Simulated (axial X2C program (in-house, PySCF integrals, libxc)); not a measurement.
**CfF⁻: a free-ion multiplet in an axial field**

Computed with an axial X2C code built on PySCF integrals: two-component X2C with atomic mean-field Coulomb and Gaunt terms, basis Cf dyall-v3z, F dyall-av3z (cores contracted in-house). Orbitals come from Hartree–Fock averaged over the configuration Cf f10 s2; CI then distributes these electrons over the f, s shells of Cf.

R = 2.189 Å.

Question: Which level do Hund's rules give for f10, how many Ω levels does it split into, and what is its Landé factor?

Answer: S = 2, L = 6, J = 8 (5I8). It gives Ω = 0 to 8, 9 levels. gJ = 3/2 + [S(S+1) − L(L+1)]/[2J(J+1)] = 1.250, so g∥ = 2gJΩ.

The computed levels compare thus:

```csv
Ω,energy (cm⁻¹),g∥ computed,2gJΩ
8,0,19.64,20.00
7,349,17.12,17.50
6,534,14.67,15.00
5,634,12.23,12.50
4,700,9.78,10.00
3,756,7.33,7.50
2,803,4.88,5.00
1,837,2.43,2.50
0,849,0.00,0.00
```

The 9 lowest levels are just these Ω; they span 849 cm⁻¹, the lowest has Ω = 8, and the next level lies at 8523 cm⁻¹. Departures of g∥ from 2gJΩ come from intermediate coupling and from mixing with the higher-lying level J − 1 of the term. The computed g∥ is the magnitude of 2⟨Lz + ge Sz⟩.

Dynamic correlation is missing, so gaps between terms are too wide and other configurations may lie lower; the lowest level listed is that of this model, not necessarily the ground state. At most 4 roots were kept for each Ω > 0 (twice that for Ω = 0) within 2.2 eV of the lowest, so higher up levels can be missing between those listed; levels with Ω > 0 are doubly degenerate and listed once, Ω = 0 levels singly. For an anion, levels above electron detachment are held by the basis set.

Cost: the run behind this (2 atoms in its input) took 3.7 s of wall time on one thread of Arm Neoverse N1. The host was shared with other jobs.
